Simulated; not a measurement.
An input meant for GeBrH3 (GeH3Br) (charge 0, singlet; atoms displaced at random, 0.03 Å in each coordinate).

```yaml
crystal:
  periodic: [false, false, false]
  atoms:
    - {symbol: Ge, position_ang: [-0.017458, 0.004706, -0.153723]}
    - {symbol: Br, position_ang: [0.016380, -0.035197, 2.115338]}
    - {symbol: H, position_ang: [1.389302, -0.022655, -0.652272]}
    - {symbol: H, position_ang: [-0.774313, 1.217255, -0.667077]}
    - {symbol: H, position_ang: [-0.701428, -1.246214, -0.638960]}
basis:
  gaussian: {orbitals: STO-3G, fitting: {mean_field: cc-pVTZ-jkfit}}
hamiltonian: {xc: {name: PBE1PBE}}
scf: {omitted_lower_state_checks: [starts]}
```

```sh
$ dft run in.yaml --threads 4 --pin off --events-out ev --progress --plain --max-ram 3916MiB
```

Output, abridged:

```
Error: YAML parse error: error: line 11 column 19: hamiltonian.xc: no functional is named "PBE1PBE"; the names, which are not case-sensitive, are SVWN5, SPW92, PBE, PBE0, PBEsol, revPBE, revPBE0, RPBE, rPW86-PBE, HSE06, wPBEh, LC-wPBE, HISS, HF, BLYP, B3LYP, B3LYP5, BHLYP, CAM-B3LYP, r2SCAN, r2SCANh, r2SCAN0, r2SCAN50, B97, wB97, wB97X, wB97X-V, B97M-V, wB97M-V, B2PLYP, B2GP-PLYP, PBE0-DH, PBE-QIDH
  --> <input>:11:19
   |
 9 | basis:
10 |   gaussian: {orbitals: STO-3G, fitting: {mean_field: cc-pVTZ-jkfit}}
11 | hamiltonian: {xc: {name: PBE1PBE}}
   |                   ^ hamiltonian.xc: no functional is named "PBE1PBE"; the names, which are not case-sensitive, are SVWN5, SPW92, PBE, PBE0, PBEsol, revPBE, revPBE0, RPBE, rPW86-PBE, HSE06, wPBEh, LC-wPBE, HISS, HF, BLYP, B3LYP, B3LYP5, BHLYP, CAM-B3LYP, r2SCAN, r2SCANh, r2SCAN0, r2SCAN50, B97, wB97, wB97X, wB97X-V, B97M-V, wB97M-V, B2PLYP, B2GP-PLYP, PBE0-DH, PBE-QIDH
12 | scf: {omitted_lower_state_checks: [starts]}
   |
```

In this input the method's name isn't one that the program takes here. The program refused the input.

Cost: the run behind this (5 atoms in its input) lasted 0.05 s of wall time on 4 threads of Intel Xeon Platinum 8259CL. The host was shared with other jobs. The program was a development build.
